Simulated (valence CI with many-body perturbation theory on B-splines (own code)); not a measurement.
Values are calculated unless marked as measured or tabulated.
## Hyperfine factors and g values of Ac17+

Method: configuration interaction combined with many-body perturbation theory (CI+MBPT): four valence electrons over a frozen Dirac-Fock core [Xe] 4f14, radial functions for each j: 9 s, 9 p, 10 d, 8 f, 5 g, 3 h, 1 i, with the one-electron correlation potential Σ1, the two-electron term Σ2, the three-electron term Σ3, Breit, model QED; selected CI, second order for the rest (own B-spline code, finite nucleus).

No measured spectrum was set against this ion. As an estimate, terms of the open shell hold to 2 to 4 % of their energy, and close levels can change places. The list stops below the first excitations out of the core. Only levels of the ground parity were solved; by the run's estimate the other parity begins above the list, which can be wrong where configurations are misplaced.

A/g_I is the dipole constant over the nuclear g factor μ/I (μ in nuclear magnetons, uniformly magnetised nucleus), B/Q the quadrupole constant per barn. Both hold the static response of the core; the bare values leave it out. Large factors of s and p1/2 electrons are usually good to 5 to 10 %; those of open d and f shells near neutrality can be off by tens of per cent, and small factors of p3/2, d and f electrons come from cancelling terms and can be off by a factor of two or in sign, in half-filled shells by more. B is blank for J = 1/2, where it vanishes, and for nearly pure S terms. Energies count from the lowest level. Levels with J = 0 are left out.

Levels are named by their leading jj configuration (3d3/2^4 stands for four electrons in 3d with j = 3/2), which in mixed levels can hold well under half, so a name can repeat and another be missing. Letters in brackets count levels of one name in rising energy.

| Level | E (cm⁻¹) | g | A/g_I (MHz) | A/g_I bare | B/Q (MHz/b) | B/Q bare |
| --- | --- | --- | --- | --- | --- | --- |
| (5d3/2^3 5d5/2) J=1 | 47583 | 1.499 | -2560 | -702 | 1970 | 1730 |
| (5d3/2^3 5d5/2) J=2 | 67325 | 1.291 | 1720 | 3040 | 4610 | 4100 |
| (5d3/2^3 5d5/2) J=4 | 68342 | 1.093 | 4780 | 5380 | -381 | -605 |
| (5d3/2^3 5d5/2) J=3 | 73791 | 1.189 | 3560 | 4570 | 3190 | 2740 |
| (5d3/2^2 5d5/2^2) J=2 [a] | 114510 | 1.168 | 1660 | 2130 | 4220 | 3860 |
| (5d3/2^2 5d5/2^2) J=4 [a] | 115420 | 1.160 | 3510 | 4290 | -2870 | -2740 |
| (5d3/2^2 5d5/2^2) J=3 [a] | 117730 | 1.129 | 3240 | 3770 | 955 | 853 |
| (5d3/2^2 5d5/2^2) J=5 | 125700 | 1.084 | 4480 | 4940 | 5040 | 4450 |
| (5d3/2^2 5d5/2^2) J=1 | 130020 | 1.147 | 4580 | 5490 | 497 | 391 |
| (5d3/2^2 5d5/2^2) J=6 | 131490 | 1.084 | 4730 | 5250 | 6110 | 5370 |
| (5d3/2^2 5d5/2^2) J=3 [b] | 137870 | 1.106 | 4830 | 5520 | 1730 | 1540 |
| (5d3/2^2 5d5/2^2) J=4 [b] | 138240 | 1.034 | 5380 | 5680 | -1790 | -1530 |
| (5d3/2^2 5d5/2^2) J=2 [b] | 139630 | 1.101 | 4420 | 4980 | 2140 | 1900 |
| (5d3/2^2 5d5/2^2) J=2 [c] | 159160 | 1.004 | 6550 | 6890 | -859 | -839 |
| (5d3/2^2 5d5/2^2) J=4 [c] | 163570 | 1.226 | 2600 | 3660 | 8930 | 8050 |
| (5d3/2^2 5d5/2^2) J=2 [d] | 181690 | 1.204 | 3450 | 4510 | -2320 | -1990 |
| (5d3/2 5d5/2^3) J=3 [a] | 181860 | 1.164 | 2330 | 2900 | 984 | 998 |
| (5d3/2 5d5/2^3) J=4 [a] | 182410 | 1.122 | 3280 | 3760 | -3920 | -3590 |
| (5d3/2 5d5/2^3) J=1 [a] | 189550 | 0.911 | 5760 | 5290 | 2170 | 1870 |
| (5d3/2 5d5/2^3) J=5 | 190990 | 1.147 | 3560 | 4260 | -3750 | -3410 |
| (5d3/2 5d5/2^3) J=6 | 193320 | 1.080 | 4460 | 4890 | 7720 | 7050 |
| (5d3/2 5d5/2^3) J=2 [a] | 203630 | 1.046 | 5230 | 5590 | 4710 | 4090 |
| (5d3/2 5d5/2^3) J=3 [b] | 206790 | 1.092 | 4320 | 4810 | 2400 | 2330 |
| (5d3/2 5d5/2^3) J=1 [b] | 227470 | 1.439 | -1010 | 786 | -3560 | -3130 |
| (5d3/2 5d5/2^3) J=3 [c] | 227660 | 1.063 | 4910 | 5320 | 7660 | 6780 |
| (5d3/2 5d5/2^3) J=4 [b] | 231070 | 1.044 | 5090 | 5400 | 7540 | 6880 |
| (5d3/2 5d5/2^3) J=2 [b] | 235520 | 1.121 | 4160 | 4810 | -8410 | -7490 |
| (5d5/2^4) J=4 | 258370 | 1.162 | 2880 | 3550 | -6690 | -5920 |
| (5d5/2^4) J=2 | 275910 | 1.056 | 3770 | 3900 | 2870 | 2510 |

(1) Take the isotope of mass number 227, with I = 3/2, μ = 1.1 μN and Q = 1.74 b. What is the hyperfine structure of (5d3/2^3 5d5/2) J=4?

## Answers

(1) From the table A = 3510 MHz, B = -663 MHz. Shifts from the centre of gravity in MHz: F = 5/2: -26700, F = 7/2: -13900, F = 9/2: 2050, F = 11/2: 20900.

Cost: the run behind this needed 4.2 min on one thread of Intel Xeon Platinum 8259CL (Skylake/Cascade Lake). The host was shared, so the time is rough.
